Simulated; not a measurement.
**Abstraction of Cl: GeHCl3 + C2H5Si2 → GeHCl2 + C2H5ClSi2**

Species: GeHCl3 `[Cl][GeH]([Cl])[Cl]`, singlet; C2H5Si2 `[SiH2]C#C[SiH3]`, doublet; GeHCl2 `[Cl][GeH][Cl]`, doublet; C2H5ClSi2 `[SiH3]C#C[SiH2]Cl`, singlet. A radical takes Cl: the energy is the difference in strength between the Ge–Cl bond broken and the Si–Cl bond made.

Shapes, held fixed at every level: PBE0-D4/def2-TZVP. Programs: an electronic-structure code. Electronic energies: no zero-point or thermal term.

| level | kind | ΔE (kJ/mol) |
| --- | --- | --- |
| HF/def2-SVP | Hartree–Fock | -42.9 |
| SPW92/def2-TZVPP | LDA | -53.8 |
| r2SCAN-D4/def2-TZVPP | meta-GGA | -51.7 |
| B3LYP-D4/def2-TZVPP | global hybrid | -60.7 |
| BHLYP-D4/def2-TZVPP | global hybrid | -58.6 |
| wB97M-V/def2-TZVPP | range-separated hybrid | -66.4 |
| B2PLYP/def2-TZVPP | double hybrid | -60.2 |

B2PLYP/def2-TZVPP gives ΔE = -60.2 kJ/mol; the levels span -66.4 to -42.9. The median of the levels is -58.6. No measured value is set beside it here. Spin contamination: C2H5Si2 (⟨S²⟩ up to 0.88). Open shells run unrestricted. Relativity is left out for Ge. Outer-core shells of Ge are correlated, in sets that cover them unevenly.

Timing: 30 timed runs behind this (inputs of 4 to 10 atoms) needed 1.1 s to 2.7 min of wall time each (median 6.5 s), on 2 to 4 threads of Arm Neoverse V1 (where recorded). Some hosts were shared with other jobs. The program was a development build.
